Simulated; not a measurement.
Q: All-electron calculation, Dirac Kohn-Sham, PBEsol, spin-unpolarised, spherical densities, finite nucleus; open shells are shared between the two j in proportion to 2j + 1; Fermi nuclear charge, rms radius of each element as measured or else 0.836 A^(1/3) + 0.57 fm. Program: a radial shooting solver on a logarithmic mesh with Libxc functionals. Each species is in its NIST ground configuration. Rank Rf, Ti, Zr, Hf by radius at which the density is 0.001 e/bohr^3 (bohr), largest first.

A: Zr 5.08, Hf 4.98, Rf 4.98, Ti 4.84.

Run times: 8 timed runs behind this needed 0.15 to 0.33 s of wall time each (median 0.21 s), on one thread (processor not recorded).
